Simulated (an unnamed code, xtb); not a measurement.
# Ranking isomers of C5H7GeNO

3 gas-phase structures of C5H7GeNO, from a drawn sample of its isomers (lower ones may exist). Each was relaxed with GFN2-xTB; where two conformers were screened, the lower at r2SCAN-D4/def2-SVP//GFN2-xTB is listed:

A. `[GeH3][O]c1cccnc1`, a singlet
B. `C=[N][GeH2][c]1ccco1`, a singlet
C. `N#C[C@@H]1C=CC[O][GeH2]1`, a singlet

**Question.** Which do you expect lowest at r2SCAN-D4/def2-SVP//GFN2-xTB, and how would the others follow?

**Answer.** Calculated order at r2SCAN-D4/def2-SVP//GFN2-xTB: A (0.000), C (1.106), B (1.486) eV.

Energies above the lowest of each column, in eV; the last columns are at r2SCAN-D4/def2-SVP geometries:

| structure | GFN2-xTB | HF/STO-3G | r2SCAN-D4/def2-SVP//GFN2-xTB | r2SCAN-D4/def2-SVP | CCSD(T)/def2-SVP + ΔMP2/def2-TZVPP |
| --- | --- | --- | --- | --- | --- |
| A | 0.000 | 0.000 | 0.000 | 0.000 | 0.000 |
| C | 1.752 | 0.260 | 1.106 | 1.050 | 0.481 |
| B | 1.756 | 0.856 | 1.486 | 1.464 | 1.179 |

Every level run on A puts it lowest or level with the lowest. Flexible structures stand in one conformer each, not always the lowest. The ΔMP2 step shifts differences by up to 0.137 eV, which makes them less sure. ΔMP2 is the change of the MP2 energy from the smaller to the larger basis.

Programs: unnamed code, xtb 6.7.1.

Wall times with 15 atoms in the input: unnamed code (15 runs), 0.34 to 93 s each. They ran on 4 threads of Arm Neoverse V1. The times give a sense of scale. The hosts were shared with other jobs. The unnamed code was a development build.
